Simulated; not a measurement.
The rhodium ion Rh2+, 43 electrons, occupied as [Kr] 4d7.

Method: Dirac Kohn-Sham, PBE, spin-unpolarised, spherical densities, finite nucleus; open shells are shared between the two j in proportion to 2j + 1; Fermi nuclear charge, rms radius 4.4945 fm; computed with a radial shooting solver on a logarithmic mesh with Libxc functionals.

Energy parts (Ry):
total: -9567.89972
kinetic: 9974.67000
electron-nucleus: -23097.80283
Hartree: 3831.64380
exchange-correlation: -276.41069

Orbitals (lengths in bohr, moments of r in powers of bohr):
orbital  occ.  eigenvalue (Ry)   <1/r>  small-component weight
1s1/2       2        -1693.894   47.05                2.71e-02
2s1/2       2        -246.8487   10.79                5.62e-03
2p1/2       2        -228.6669   10.77                5.63e-03
2p3/2       4        -218.0377   10.17                5.42e-03
3s1/2       2        -45.39064   3.743                1.55e-03
3p1/2       2        -38.27408   3.646                1.50e-03
3p3/2       4        -36.44542   3.503                1.44e-03
3d3/2       4        -23.84749   3.330                1.33e-03
3d5/2       6        -23.48685   3.293                1.31e-03
4s1/2       2         -7.59974   1.410                3.79e-04
4p1/2       2         -5.43303   1.290                3.26e-04
4p3/2       4         -5.14362   1.246                3.11e-04
4d3/2     2.8         -1.91146  0.9313                1.85e-04
4d5/2     4.2         -1.87871  0.9202                1.82e-04

The highest occupied level is 4d5/2 at -25.561 eV. For comparison, the ionisation energy in NIST's Atomic Spectra Database is 31.060 eV (semi-empirical). In exact Kohn-Sham theory the highest level is minus the ionisation energy, but local and semilocal functionals leave it too shallow, through self-interaction and a potential that decays too fast; potentials with the right tail come closer.

Beside tabulated values, note that spin-unpolarised runs miss the spin-polarisation part of the exchange energy of open shells.

Time and hardware: the calculation behind this took 0.15 s (wall time) on one thread (processor not recorded).
